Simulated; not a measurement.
Program: an electronic-structure code. Geometries: PBE0-D4/def2-TZVP. ΔE: electronic, gas phase. CBS: MP2 limit from def2 TZ/QZ plus the TZ coupled-cluster correction, frozen cores. Functionals use def2-TZVPP. B3LYP here is the variant with VWN-RPA as its local correlation; programs differ in this. For Ge outer-core shells are correlated without core-valence functions, which leaves a few kJ/mol of doubt a bond. Scalar relativity is left out up to krypton. One conformer a species, not always the lowest.

Reaction (redistribution): `FC[SiH]([SiH3])S` + `[CH3][GeH2][F]` → `[SiH3][SiH2]S` + `[CH3][GeH]([F])[CH2]F`

```
             level  ΔE (kJ/mol)  difference from CCSD(T)/CBS
            PBE-D4          5.8                          1.6
           PBE0-D4          5.9                          1.7
          B3LYP-D4          5.9                          1.7
           ωB97M-V          5.7                          1.5
            B2PLYP          3.4                         -0.8
            r2SCAN          5.1                          0.9
              PBE0          4.3                          0.1
     HF/def2-TZVPP          3.5                         -0.7
    MP2/def2-TZVPP          2.6                         -1.6
CCSD(T)/def2-TZVPP          1.9                         -2.3
     HF/def2-QZVPP          4.4                          0.2
    MP2/def2-QZVPP          4.2                          0.0
SCS-MP2/def2-QZVPP          4.0                         -0.2
      HF/CBS(def2)          4.5                          0.3
     MP2/CBS(def2)          4.9                          0.7
    CCSD/CBS(def2)          3.8                         -0.4
       CCSD(T)/CBS          4.2                            0
```

Largest T1 diagnostic among the species: 0.012.

CCSD(T)/CBS has its own doubt, a few kJ/mol and more with outer-core shells, so smaller differences from it don't rank the levels.

Wall-clock times of runs on species here (8 to 12 atoms): PBE-D4/def2-TZVPP single point (4 runs), 1.9 to 3.2 s each; B3LYP-D4/def2-TZVPP single point (4 runs), 2.8 to 7 s each; B97M-V/def2-TZVPP single point (3 runs), 7.5 to 13 s each; MP2/def2-QZVPP single point (4 runs), 13 to 40 s each; PBE0-D4/def2-TZVP relaxation (4 runs), 12 to 75 s each; CCSD(T)/def2-TZVPP single point (4 runs), 47 s to 6.8 min each. They ran on 2 to 4 threads of Arm Neoverse V1 or Arm Neoverse V2 (where recorded). Some hosts were shared, so the times are rough. The program was a development build.
